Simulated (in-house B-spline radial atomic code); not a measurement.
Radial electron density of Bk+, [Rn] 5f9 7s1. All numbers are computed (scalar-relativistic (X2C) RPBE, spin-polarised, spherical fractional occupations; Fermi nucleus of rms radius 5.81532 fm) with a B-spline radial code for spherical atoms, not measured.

One-electron X2C: radii and densities carry no picture-change correction, so inner-shell <1/r> comes out high (for 1s by about 2 % at Z = 33, 5 % at 54, 10 % at 75, 30 % at 118) and <r> low.

Columns: r (bohr), 4πr²n(r) (electrons per bohr), bar.

```
0.000206    8.882 ##
0.000261    11.81 ###
 0.00033    15.51 ####
0.000417    20.18 #####
0.000527    26.05 ######
0.000666    33.37 ########
0.000842    42.41 ##########
 0.00107    53.64 ############
 0.00135    66.57 ###############
  0.0017     81.3 ###################
 0.00215    97.87 ######################
 0.00272    115.2 ##########################
 0.00344    131.7 ##############################
 0.00435    145.3 #################################
  0.0055    153.6 ###################################
 0.00696    154.4 ###################################
  0.0088    147.3 ##################################
  0.0111    135.4 ###############################
  0.0141    125.1 #############################
  0.0178    126.2 #############################
  0.0225    144.2 #################################
  0.0284    172.7 #######################################
  0.0359    192.9 ############################################
  0.0454    186.6 ###########################################
  0.0574    161.5 #####################################
  0.0726    152.8 ###################################
  0.0918    175.3 ########################################
   0.116    186.8 ###########################################
   0.147    151.5 ###################################
   0.186    118.6 ###########################
   0.235    131.5 ##############################
   0.297    133.3 ##############################
   0.375    88.88 ####################
   0.474    52.72 ############
     0.6    46.71 ###########
   0.758    39.58 #########
   0.959    26.25 ######
    1.21    17.27 ####
    1.53    11.19 ###
    1.94    5.828 #
    2.45     2.39 #
     3.1   0.9223 
    3.92   0.3981 
    4.95   0.1522 
    6.26     0.04 
    7.92 0.005612 
      10 0.0003407 
    12.7 6.365e-06
```

On this grid the curve has 4 maxima, near 0.00696, 0.0359, 0.116, 0.297 bohr.

The 5f up radial function P(r) = rR(r), positive near the nucleus:

```json
{"r (bohr)": "0.0178", "P": "0.001433"}
{"r (bohr)": "0.0284", "P": "0.006839"}
{"r (bohr)": "0.0454", "P": "0.02922"}
{"r (bohr)": "0.0726", "P": "0.1039"}
{"r (bohr)": "0.116", "P": "0.2784"}
{"r (bohr)": "0.186", "P": "0.4824"}
{"r (bohr)": "0.297", "P": "0.3567"}
{"r (bohr)": "0.474", "P": "-0.312"}
{"r (bohr)": "0.758", "P": "-0.922"}
{"r (bohr)": "1.21", "P": "-0.8522"}
{"r (bohr)": "1.94", "P": "-0.4485"}
{"r (bohr)": "3.1", "P": "-0.1555"}
{"r (bohr)": "4.95", "P": "-0.03273"}
{"r (bohr)": "7.92", "P": "-0.002974"}
```

Run time: the run behind this took 0.37 s of wall time on one thread (processor not recorded).
